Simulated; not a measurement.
Consider the redistribution: `CB(Cl)N([SiH3])[SiH3]` + `OBB[SiH3]` → `CB(Cl)B[SiH3]` + `OBN([SiH3])[SiH3]`.

Calculated with an electronic-structure code (gas phase, PBE0-D4/def2-TZVP geometries, no zero-point term in ΔE). CCSD(T)/CBS adds triple-zeta CCSD(T) − MP2 to the extrapolated MP2 energy (def2 sets, frozen cores). Functionals use def2-TZVPP. B3LYP here is the variant with VWN-RPA as its local correlation; programs differ in this. Each species was taken in one conformer, which may not be the lowest.

```json
{"level": "B3LYP-D4", "ΔE (kJ/mol)": "-16.2"}
{"level": "ωB97M-V", "ΔE (kJ/mol)": "-14.0"}
```

**Question.** What does CCSD(T)/CBS give? (An estimate is asked.)

**Answer.** The calculation gave: -14.9 kJ/mol. The listed levels differ from it by -1.3, 0.9 kJ/mol.

Largest T1 diagnostic among the species: 0.014.

In def2-TZVPP, CCSD(T) changes the Hartree–Fock value by +10.0 kJ/mol (the triples alone add +1.2 kJ/mol) and MP2 changes it by +10.3 kJ/mol. The D4 term adds +4.3 kJ/mol with B3LYP and +2.3 kJ/mol with PBE0; it sums over pairs of atoms, weighted by their polarisabilities, and B3LYP, whose exchange is more repulsive, gets the larger term.

CCSD(T)/CBS has its own doubt, a few kJ/mol and more with outer-core shells, so smaller differences from it don't rank the levels.

Wall times of runs on species here: PBE0-D4/def2-TZVP vibrational analysis (2 runs), 2.2 to 5.3 min each. They ran on 2 to 3 threads of Arm Neoverse V1 (where recorded), plus one NVIDIA H100 GPU for one of the runs. Some shared hosts and GPUs; development build.
